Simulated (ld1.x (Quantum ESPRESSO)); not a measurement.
**Pseudopotential generation for Ce (Z = 58): RRKJ, PBE, scalar-relativistic.**

ld1.x (Quantum ESPRESSO) 7.5 input, shortened:

```
&input
   title='Ce', zed=58., rel=1, dft='PBE', iswitch=3,
   config='[Xe] 4f1 5d1 6s2 6p0'
 /
 &inputp
   pseudotype=2, tm=.false., lloc=1,
   nlcc=.false.
 /
3
5S  1  0   2.00   0.00  0.70  0.70  0.0
5D  3  2   1.00   0.00  2.70  2.70  0.0
5P  2  1   6.00   0.00  1.75  1.75  0.0
 &test
   configts(1)='5s2 5p6 5d1 6s2 6p0'
 /
```

Occupied shells without a wave of their own: 6s. They enter only through the test configuration that unscreens the potential.

(1) Does the generator finish with these settings?

Answers

(1) No. ld1.x (Quantum ESPRESSO) 7.5 stopped with "compute_chi: n is too large": the Bessel-function wave could not be built (negative determinant in compute_phi), and the routine for χ then failed on it. The 5s radius of 0.70 bohr lies inside the outermost node of the all-electron wave at 0.75 bohr.

Run time: the run behind this lasted 0.14 s of wall time on one thread (processor not recorded).
